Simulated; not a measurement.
Results of a calculation; reference values are marked as such.
Pa XX, 72 electrons, occupied as [Xe] 4f14 5d4.

Code: a radial shooting solver on a logarithmic mesh with Libxc functionals. Model: scalar-relativistic Kohn-Sham, exchange-only LDA, spin-polarised, spherical densities, point nucleus; open shells are filled with parallel spins first (spin-orbit coupling, left out, can overturn this in heavy ions).

Energy parts (hartree):
total: -27061.0724
kinetic: 31741.2637
electron-nucleus: -67398.0177
Hartree: 9021.1394
exchange: -425.4578

Orbitals (lengths in bohr, moments of r in powers of bohr):
orbital  occ.  eigenvalue (hartree)  <1/r>      <r^2>
1s up       1             -4166.303  120.6  0.0002697
1s down     1             -4166.302  120.6  0.0002697
2s up       1             -787.7330  28.39   0.004037
2s down     1             -787.6965  28.39   0.004037
2p up       3             -659.1682  23.81   0.003592
2p down     3             -659.1362  23.81   0.003592
3s up       1             -208.8810  10.47    0.02585
3s down     1             -208.8604  10.47    0.02585
3p up       3             -173.1066  9.182    0.02762
3p down     3             -173.0850  9.183    0.02762
3d up       5             -141.6406  8.534    0.02296
3d down     5             -141.6111  8.534    0.02296
4s up       1             -63.34127  4.577     0.1193
4s down     1             -63.30347  4.576     0.1193
4p up       3             -51.61690  4.036     0.1388
4p down     3             -51.57814  4.036     0.1387
4d up       5             -39.68611  3.652     0.1510
4d down     5             -39.64066  3.654     0.1507
4f up       7             -26.97978  3.317     0.1497
4f down     7             -26.93084  3.321     0.1490
5s up       1             -24.34303  2.124     0.4861
5s down     1             -24.15500  2.134     0.4834
5p up       3             -20.49679  1.876     0.5914
5p down     3             -20.28383  1.883     0.5889
5d up       4             -16.28793  1.643     0.7352
5d down     0             -16.06193  1.647     0.7343

The highest occupied level is 5d up at -443.22 eV. For comparison, the ionisation energy in NIST's Atomic Spectra Database is 460 eV (theoretical). In exact Kohn-Sham theory the highest level is minus the ionisation energy, but local and semilocal functionals leave it too shallow, through self-interaction and a potential that decays too fast; potentials with the right tail come closer.

The run behind this took 0.3 s of wall time on one thread (processor not recorded).
